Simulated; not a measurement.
Reactions of B₂ClH₃ (`BBCl`).

Computed with an electronic-structure code on PBE0-D4/def2-TZVP structures; ΔE is electronic, products minus reactants. CBS: MP2 limit from def2 TZ/QZ plus the TZ coupled-cluster correction, frozen cores. This one scheme is used for every species. DFT in def2-TZVPP. For Se outer-core shells are correlated without core-valence functions, which leaves a few kJ/mol of doubt a bond. Scalar relativity is left out up to krypton. One conformer a species, not always the lowest.

```csv
reaction,ωB97M-V (kJ/mol),CCSD(T)/CBS(def2) (kJ/mol)
`BBCl` + `CC(C)N` → `BNC(C)C` + `BCl`,-170,-167
`BBCl` + `CC(=O)O` → `CC(=O)OBCl` + BH₃,-112,-111
`BBCl` + CH₃OH → `COBCl` + BH₃,-157,-153
`BBCl` + `CCCF` → `BC(F)CC` + `BCl`,-4,-1
`BBCl` + H₂Se → `ClB[SeH]` + BH₃,-80,-85
```

Largest T1 diagnostic: 0.015, for `CC(=O)O`.

Wall-clock times of runs on species here: PBE0-D4/def2-TZVP vibrational analysis (12 runs), 3.1 s to 2.9 min each. They ran on 2 to 4 threads of various AMD EPYC, Arm Neoverse and Intel Xeon processors (where recorded). Some shared hosts; development build.
